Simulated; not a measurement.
Rn LXXV, 12 electrons, occupied as [Ne] 3s2 (the NIST ground configuration). Method: Dirac Kohn-Sham, LB94 model potential, spin-unpolarised, spherical densities, finite nucleus; Fermi nuclear charge, rms radius 5.6915 fm; computed with a radial shooting solver on a logarithmic mesh with Libxc functionals.

Normalised radial functions P(r) = r R(r) (large component), r in bohr:

r	1s1/2	2p1/2	3s1/2
0.001106	2.5973	0.1514	0.5444
0.001523	3.2180	0.2083	0.6686
0.002097	3.9326	0.2901	0.8064
0.002888	4.7168	0.4094	0.9476
0.003977	5.5143	0.5843	1.0715
0.005477	6.2240	0.8395	1.1422
0.007543	6.6937	1.2053	1.1049
0.01039	6.7363	1.7095	0.8885
0.01431	6.1876	2.3587	0.4264
0.0197	5.0132	3.1017	-0.2920
0.02713	3.4185	3.7856	-1.1323
0.03736	1.8402	4.1428	-1.7307
0.05145	0.7161	3.8833	-1.5468
0.07085	0.1785	2.9308	-0.2388
0.09758	0.0241	1.6361	1.7090
0.1344	0.0014	0.6016	2.9075
0.1851	0.0000	0.1246	2.4048
0.2548	0.0000	0.0117	1.0372
0.3509	0.0000	0.0004	0.2041
0.4833	0.0000	0.0000	0.0144

1s1/2: eigenvalue -105795 eV, 0 radial nodes, <r> = 0.0150 bohr, 90 % of the charge inside 0.0276 bohr. 2p1/2: eigenvalue -24173 eV, 0 radial nodes, <r> = 0.0502 bohr, 90 % of the charge inside 0.0842 bohr. 3s1/2: eigenvalue -10166.9 eV, 2 radial nodes at r = 0.0175, 0.0738 bohr, <r> = 0.150 bohr, 90 % of the charge inside 0.219 bohr.

Timing: the run behind this needed 0.05 s of wall time on one thread (processor not recorded).
